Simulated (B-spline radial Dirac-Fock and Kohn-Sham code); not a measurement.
## What relativity does to the binding energies of Sg¹²⁺

System: seaborgium as Sg¹²⁺ in the configuration 1s2 2s2 2p6 3s2 3p6 3d10 4s2 4p6 4d10 4f14 5s2 5p6 5d10 5f8 6s2 6p6 (tabulated as the ground configuration, which this calculation does not bear out).

Both columns are ΔSCF binding energies of the configuration average from a radial B-spline solver: non-relativistic Hartree-Fock with a point nucleus, and Dirac-Fock with a finite nucleus and the Coulomb interaction alone, averaged over the two j levels with weights 2j+1.

| shell | Hartree-Fock (eV) | Dirac-Fock (eV) | shift (eV) | shift (%) |
| --- | --- | --- | --- | --- |
| 1s | 135760.7 | 166210.3 | +30449.60 | +22.43 |
| 2s | 24598.2 | 33254.1 | +8655.89 | +35.19 |
| 2p | 23889.0 | 26916.3 | +3027.29 | +12.67 |
| 3s | 6745.4 | 9021.0 | +2275.60 | +33.74 |
| 3p | 6389.0 | 7269.1 | +880.06 | +13.77 |
| 3d | 5729.8 | 5694.1 | -35.74 | -0.62 |
| 4s | 2048.9 | 2705.1 | +656.22 | +32.03 |
| 4p | 1874.9 | 2120.6 | +245.68 | +13.10 |
| 4d | 1550.5 | 1534.7 | -15.81 | -1.02 |
| 4f | 1095.0 | 1020.7 | -74.32 | -6.79 |
| 5s | 664.0 | 846.2 | +182.22 | +27.44 |
| 5p | 587.0 | 648.1 | +61.09 | +10.41 |
| 5d | 446.5 | 435.9 | -10.60 | -2.37 |
| 5f | 273.9 | 253.4 | -20.47 | -7.48 |
| 6s | 255.6 | 304.3 | +48.68 | +19.04 |
| 6p | 223.6 | 238.2 | +14.65 | +6.55 |

Relativity binds 1s, 2s, 2p, 3s, 3p, 4s, 4p, 5s, 5p, 6s, 6p more strongly, among those listed most of all 2s in relative terms, and 3d, 4d, 4f, 5d, 5f more weakly, because the contracted s and p shells screen the nucleus better.
